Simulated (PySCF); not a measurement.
PySCF input for FeO4, SMILES [O]=[Fe](=[O])(=[O])=[O], multiplicity 1, PBE/def2-TZVP. The structure is a stationary point at PBE0-D3(BJ)/def2-SVP. The spin state was assumed, not searched.

```python
import numpy as np
from pyscf import gto, scf, dft, lo
from pyscf.data import radii
from pyscf.prop.polarizability import rks as pol

mol = gto.M(
    atom='''
    Fe    0.00000000    0.00000000    0.00000000
    O    -0.89693594    0.89693594   -0.89693594
    O     0.89693594    0.89693594    0.89693594
    O     0.89693594   -0.89693594   -0.89693594
    O    -0.89693594   -0.89693594    0.89693594
    ''',
    basis='def2-TZVP',
    charge=0,
    spin=0,
    symmetry=True,
    max_memory=1600,
    verbose=4,
)
mf = dft.RKS(mol, xc='pbe').density_fit(auxbasis='def2-universal-jkfit')
mf.grids.level = 3
mf.conv_tol = 1e-10
mf.max_cycle = 100
mf.kernel()
mf.analyze()

# [left out here: the lines that compute and print the populations, bond orders and multipoles]
```

It prints:

```
PySCF version 2.14.0

[INPUT] verbose = 4
[INPUT] num. atoms = 5
[INPUT] num. electrons = 58
[INPUT] charge = 0
[INPUT] spin (= nelec alpha-beta = 2S) = 0
[INPUT] symmetry True subgroup None
[INPUT] Mole.unit = angstrom
[INPUT] Symbol           X                Y                Z      unit          X                Y                Z       unit  Magmom
[INPUT]  1 Fe     0.000000000000   0.000000000000   0.000000000000 AA    0.000000000000   0.000000000000   0.000000000000 Bohr   0.0
[INPUT]  2 O     -0.896935940000   0.896935940000  -0.896935940000 AA   -1.694963277879   1.694963277879  -1.694963277879 Bohr   0.0
[INPUT]  3 O      0.896935940000   0.896935940000   0.896935940000 AA    1.694963277879   1.694963277879   1.694963277879 Bohr   0.0
[INPUT]  4 O      0.896935940000  -0.896935940000  -0.896935940000 AA    1.694963277879  -1.694963277879  -1.694963277879 Bohr   0.0
[INPUT]  5 O     -0.896935940000  -0.896935940000   0.896935940000 AA   -1.694963277879  -1.694963277879   1.694963277879 Bohr   0.0

nuclear repulsion = 363.500456909281
point group symmetry = Td, use subgroup D2
symmetry origin: [0. 0. 0.]
symmetry axis x: [ 1.00000000e+00  9.61481343e-17 -2.88444403e-16]
symmetry axis y: [-9.61481343e-17  1.00000000e+00  9.61481343e-17]
symmetry axis z: [ 2.88444403e-16 -9.61481343e-17  1.00000000e+00]
num. orbitals of irrep A = 46
num. orbitals of irrep B1 = 41
num. orbitals of irrep B2 = 41
num. orbitals of irrep B3 = 41
number of shells = 59
number of NR pGTOs = 276
number of NR cGTOs = 169
basis = def2-TZVP
ecp = {}


******** <class 'pyscf.df.df_jk.DFSymAdaptedRKS'> ********
method = DFSymAdaptedRKS
initial guess = minao
damping factor = 0
level_shift factor = 0
DIIS = <class 'pyscf.scf.diis.CDIIS'>
diis_start_cycle = 1
diis_space = 8
diis_damp = 0
SCF conv_tol = 1e-10
SCF conv_tol_grad = None
SCF max_cycles = 100
direct_scf = False
XC library pyscf.dft.libxc version 7.1.2
[...]
MO #94 (B2 #23), energy= 2.4724739006512 occ= 0
MO #95 (B3 #23), energy= 2.47247390113773 occ= 0
MO #96 (A #27), energy= 2.82848730667068 occ= 0
MO #97 (A #28), energy= 2.84274662210731 occ= 0
MO #98 (A #29), energy= 2.84274662253786 occ= 0
MO #99 (B1 #24), energy= 2.84927527041094 occ= 0
MO #100 (B2 #24), energy= 2.84927527013369 occ= 0
MO #101 (B3 #24), energy= 2.84927527027315 occ= 0
MO #102 (B1 #25), energy= 2.93248465663709 occ= 0
MO #103 (B3 #25), energy= 2.93248465681685 occ= 0
MO #104 (B2 #25), energy= 2.93248465814643 occ= 0
MO #105 (A #30), energy= 3.12026524483377 occ= 0
MO #106 (A #31), energy= 3.12026524940032 occ= 0
MO #107 (A #32), energy= 3.31198433899343 occ= 0
MO #108 (B1 #26), energy= 3.67870779218331 occ= 0
MO #109 (B2 #26), energy= 3.67870779199514 occ= 0
MO #110 (B3 #26), energy= 3.67870779204349 occ= 0
MO #111 (B1 #27), energy= 3.76645410417461 occ= 0
MO #112 (B2 #27), energy= 3.76645410423075 occ= 0
MO #113 (B3 #27), energy= 3.76645410425517 occ= 0
MO #114 (B1 #28), energy= 4.10111902379183 occ= 0
MO #115 (B3 #28), energy= 4.10111902520694 occ= 0
MO #116 (B2 #28), energy= 4.10111902591031 occ= 0
MO #117 (A #33), energy= 4.11914251827976 occ= 0
MO #118 (B1 #29), energy= 4.89543316216628 occ= 0
MO #119 (B2 #29), energy= 4.89543316191183 occ= 0
MO #120 (B3 #29), energy= 4.8954331620969 occ= 0
MO #121 (A #34), energy= 4.93240938835561 occ= 0
MO #122 (B1 #30), energy= 4.9329003169523 occ= 0
MO #123 (B2 #30), energy= 4.9329003169016 occ= 0
MO #124 (B3 #30), energy= 4.93290031696399 occ= 0
MO #125 (B1 #31), energy= 4.93473190373277 occ= 0
MO #126 (B2 #31), energy= 4.93473190366934 occ= 0
MO #127 (B3 #31), energy= 4.9347319037251 occ= 0
MO #128 (A #35), energy= 4.94483556784051 occ= 0
MO #129 (A #36), energy= 4.94483556869228 occ= 0
MO #130 (A #37), energy= 4.95149224833628 occ= 0
MO #131 (B1 #32), energy= 5.03820827426781 occ= 0
MO #132 (B3 #32), energy= 5.03820827435091 occ= 0
MO #133 (B2 #32), energy= 5.0382082748152 occ= 0
MO #134 (B1 #33), energy= 5.11841433764835 occ= 0
MO #135 (B2 #33), energy= 5.11841433807356 occ= 0
MO #136 (B3 #33), energy= 5.11841433774546 occ= 0
MO #137 (B1 #34), energy= 5.18852327261819 occ= 0
MO #138 (B2 #34), energy= 5.18852327268596 occ= 0
MO #139 (B3 #34), energy= 5.18852327283347 occ= 0
MO #140 (A #38), energy= 5.21060471308554 occ= 0
MO #141 (A #39), energy= 5.2106047143179 occ= 0
MO #142 (A #40), energy= 5.77472370112751 occ= 0
MO #143 (B1 #35), energy= 5.84093024230437 occ= 0
MO #144 (B2 #35), energy= 5.84093024167742 occ= 0
MO #145 (B3 #35), energy= 5.84093024204294 occ= 0
MO #146 (B1 #36), energy= 6.00239493920369 occ= 0
MO #147 (B3 #36), energy= 6.00239493924499 occ= 0
MO #148 (B2 #36), energy= 6.00239493963121 occ= 0
MO #149 (A #41), energy= 6.01724252601505 occ= 0
MO #150 (A #42), energy= 6.01724252700465 occ= 0
MO #151 (B1 #37), energy= 6.16337761613963 occ= 0
MO #152 (B3 #37), energy= 6.16337761614997 occ= 0
MO #153 (B2 #37), energy= 6.1633776169342 occ= 0
MO #154 (B2 #38), energy= 6.19286915437857 occ= 0
MO #155 (B1 #38), energy= 6.1928691551087 occ= 0
MO #156 (B3 #38), energy= 6.19286915528022 occ= 0
MO #157 (B2 #39), energy= 6.36316502739792 occ= 0
MO #158 (B3 #39), energy= 6.36316502740456 occ= 0
MO #159 (B1 #39), energy= 6.3631650275594 occ= 0
MO #160 (A #43), energy= 6.7065702853983 occ= 0
MO #161 (A #44), energy= 6.70657028719907 occ= 0
MO #162 (A #45), energy= 6.90381213917222 occ= 0
MO #163 (B1 #40), energy= 6.98145346616697 occ= 0
MO #164 (B2 #40), energy= 6.98145346593423 occ= 0
MO #165 (B3 #40), energy= 6.981453466095 occ= 0
MO #166 (B1 #41), energy= 42.8917089508484 occ= 0
MO #167 (B2 #41), energy= 42.8917089508375 occ= 0
MO #168 (B3 #41), energy= 42.8917089508475 occ= 0
MO #169 (A #46), energy= 42.8970246088031 occ= 0
 ** Mulliken pop on meta-lowdin orthogonal AOs  **
 ** Mulliken pop  **
pop of  0 Fe 1s           1.99999
pop of  0 Fe 2s           1.99978
pop of  0 Fe 3s           1.99982
pop of  0 Fe 4s           0.30698
pop of  0 Fe 5s           0.00238
pop of  0 Fe 6s           0.00226
pop of  0 Fe 2px          1.99996
pop of  0 Fe 2py          1.99996
pop of  0 Fe 2pz          1.99996
pop of  0 Fe 3px          1.99944
pop of  0 Fe 3py          1.99944
pop of  0 Fe 3pz          1.99944
pop of  0 Fe 4px          0.00659
pop of  0 Fe 4py          0.00659
pop of  0 Fe 4pz          0.00659
pop of  0 Fe 5px          0.00319
pop of  0 Fe 5py          0.00319
pop of  0 Fe 5pz          0.00319
pop of  0 Fe 3dxy         1.20356
pop of  0 Fe 3dyz         1.20356
pop of  0 Fe 3dz^2        1.27133
pop of  0 Fe 3dxz         1.20356
pop of  0 Fe 3dx2-y2      1.27133
pop of  0 Fe 4dxy         0.00489
pop of  0 Fe 4dyz         0.00489
pop of  0 Fe 4dz^2        0.00049
pop of  0 Fe 4dxz         0.00489
pop of  0 Fe 4dx2-y2      0.00049
pop of  0 Fe 5dxy         0.00055
pop of  0 Fe 5dyz         0.00055
pop of  0 Fe 5dz^2        0.00104
pop of  0 Fe 5dxz         0.00055
pop of  0 Fe 5dx2-y2      0.00104
pop of  0 Fe 6dxy         0.00082
pop of  0 Fe 6dyz         0.00082
pop of  0 Fe 6dz^2        0.00071
pop of  0 Fe 6dxz         0.00082
pop of  0 Fe 6dx2-y2      0.00071
pop of  0 Fe 4f-3         0.00038
pop of  0 Fe 4f-2         0.00042
pop of  0 Fe 4f-1         0.00044
pop of  0 Fe 4f+0         0.00028
pop of  0 Fe 4f+1         0.00044
pop of  0 Fe 4f+2         0.00054
pop of  0 Fe 4f+3         0.00038
pop of  1 O 1s            1.99993
pop of  1 O 2s            1.90464
pop of  1 O 3s            0.00351
pop of  1 O 4s            0.00010
pop of  1 O 5s            0.00007
pop of  1 O 2px           1.48171
pop of  1 O 2py           1.48171
pop of  1 O 2pz           1.48171
pop of  1 O 3px           0.00174
pop of  1 O 3py           0.00174
pop of  1 O 3pz           0.00174
pop of  1 O 4px           0.00029
pop of  1 O 4py           0.00029
pop of  1 O 4pz           0.00029
pop of  1 O 3dxy          0.00190
pop of  1 O 3dyz          0.00190
pop of  1 O 3dz^2         0.00206
pop of  1 O 3dxz          0.00190
pop of  1 O 3dx2-y2       0.00206
pop of  1 O 4dxy          0.00013
pop of  1 O 4dyz          0.00013
pop of  1 O 4dz^2         0.00021
pop of  1 O 4dxz          0.00013
pop of  1 O 4dx2-y2       0.00021
pop of  1 O 4f-3          0.00004
pop of  1 O 4f-2          0.00006
pop of  1 O 4f-1          0.00005
pop of  1 O 4f+0          0.00003
pop of  1 O 4f+1          0.00005
pop of  1 O 4f+2          0.00006
pop of  1 O 4f+3          0.00004
pop of  2 O 1s            1.99993
pop of  2 O 2s            1.90464
pop of  2 O 3s            0.00351
pop of  2 O 4s            0.00010
pop of  2 O 5s            0.00007
pop of  2 O 2px           1.48171
pop of  2 O 2py           1.48171
pop of  2 O 2pz           1.48171
pop of  2 O 3px           0.00174
pop of  2 O 3py           0.00174
pop of  2 O 3pz           0.00174
pop of  2 O 4px           0.00029
pop of  2 O 4py           0.00029
pop of  2 O 4pz           0.00029
pop of  2 O 3dxy          0.00190
pop of  2 O 3dyz          0.00190
pop of  2 O 3dz^2         0.00206
pop of  2 O 3dxz          0.00190
pop of  2 O 3dx2-y2       0.00206
pop of  2 O 4dxy          0.00013
pop of  2 O 4dyz          0.00013
pop of  2 O 4dz^2         0.00021
pop of  2 O 4dxz          0.00013
pop of  2 O 4dx2-y2       0.00021
pop of  2 O 4f-3          0.00004
pop of  2 O 4f-2          0.00006
pop of  2 O 4f-1          0.00005
pop of  2 O 4f+0          0.00003
pop of  2 O 4f+1          0.00005
pop of  2 O 4f+2          0.00006
pop of  2 O 4f+3          0.00004
pop of  3 O 1s            1.99993
pop of  3 O 2s            1.90464
pop of  3 O 3s            0.00351
pop of  3 O 4s            0.00010
pop of  3 O 5s            0.00007
pop of  3 O 2px           1.48171
pop of  3 O 2py           1.48171
pop of  3 O 2pz           1.48171
pop of  3 O 3px           0.00174
pop of  3 O 3py           0.00174
pop of  3 O 3pz           0.00174
pop of  3 O 4px           0.00029
pop of  3 O 4py           0.00029
pop of  3 O 4pz           0.00029
pop of  3 O 3dxy          0.00190
pop of  3 O 3dyz          0.00190
pop of  3 O 3dz^2         0.00206
pop of  3 O 3dxz          0.00190
pop of  3 O 3dx2-y2       0.00206
pop of  3 O 4dxy          0.00013
pop of  3 O 4dyz          0.00013
pop of  3 O 4dz^2         0.00021
pop of  3 O 4dxz          0.00013
pop of  3 O 4dx2-y2       0.00021
pop of  3 O 4f-3          0.00004
pop of  3 O 4f-2          0.00006
pop of  3 O 4f-1          0.00005
pop of  3 O 4f+0          0.00003
pop of  3 O 4f+1          0.00005
pop of  3 O 4f+2          0.00006
pop of  3 O 4f+3          0.00004
pop of  4 O 1s            1.99993
pop of  4 O 2s            1.90464
pop of  4 O 3s            0.00351
pop of  4 O 4s            0.00010
pop of  4 O 5s            0.00007
pop of  4 O 2px           1.48171
pop of  4 O 2py           1.48171
pop of  4 O 2pz           1.48171
pop of  4 O 3px           0.00174
pop of  4 O 3py           0.00174
pop of  4 O 3pz           0.00174
pop of  4 O 4px           0.00029
pop of  4 O 4py           0.00029
pop of  4 O 4pz           0.00029
pop of  4 O 3dxy          0.00190
pop of  4 O 3dyz          0.00190
pop of  4 O 3dz^2         0.00206
pop of  4 O 3dxz          0.00190
pop of  4 O 3dx2-y2       0.00206
pop of  4 O 4dxy          0.00013
pop of  4 O 4dyz          0.00013
pop of  4 O 4dz^2         0.00021
pop of  4 O 4dxz          0.00013
pop of  4 O 4dx2-y2       0.00021
pop of  4 O 4f-3          0.00004
pop of  4 O 4f-2          0.00006
pop of  4 O 4f-1          0.00005
pop of  4 O 4f+0          0.00003
pop of  4 O 4f+1          0.00005
pop of  4 O 4f+2          0.00006
pop of  4 O 4f+3          0.00004
 [note: PySCF takes these on meta-Lowdin orbitals]
 ** Mulliken atomic charges  **
charge of    0Fe =      1.48176
charge of    1O =     -0.37044
charge of    2O =     -0.37044
charge of    3O =     -0.37044
charge of    4O =     -0.37044
Dipole moment(X, Y, Z, Debye):  0.00000, -0.00000, -0.00000
Mulliken charges [ 1.1651 -0.2913 -0.2913 -0.2913 -0.2913] spin [0. 0. 0. 0. 0.]
lowdin charges [ 0.2329 -0.0582 -0.0582 -0.0582 -0.0582] spin [0. 0. 0. 0. 0.]
meta_lowdin charges [ 1.4818 -0.3704 -0.3704 -0.3704 -0.3704] spin [0. 0. 0. 0. 0.]
IAO charges [ 1.5094 -0.3774 -0.3774 -0.3774 -0.3774] spin [0. 0. 0. 0. 0.]
bond order Fe1-O2: Mayer 1.567, Wiberg (Lowdin) 2.099
bond order Fe1-O3: Mayer 1.567, Wiberg (Lowdin) 2.099
bond order O2-O3: Mayer 0.292, Wiberg (Lowdin) 0.354
bond order Fe1-O4: Mayer 1.567, Wiberg (Lowdin) 2.099
bond order O2-O4: Mayer 0.292, Wiberg (Lowdin) 0.354
bond order O3-O4: Mayer 0.292, Wiberg (Lowdin) 0.354
bond order Fe1-O5: Mayer 1.567, Wiberg (Lowdin) 2.099
bond order O2-O5: Mayer 0.292, Wiberg (Lowdin) 0.354
bond order O3-O5: Mayer 0.292, Wiberg (Lowdin) 0.354
bond order O4-O5: Mayer 0.292, Wiberg (Lowdin) 0.354
dipole / D [ 0.  0. -0.] traceless quadrupole (Buckingham) / D A [[ 0. -0. -0.]
 [-0. -0.  0.]
 [-0.  0.  0.]]
ESP charges [ 0.6859 -0.1715 -0.1715 -0.1715 -0.1715]
Isotropic polarizability 42.6005524228
Polarizability anisotropy 5.17232109988e-08
```

The calculation finished and met its thresholds.

Cost: roughly 29 core-seconds.
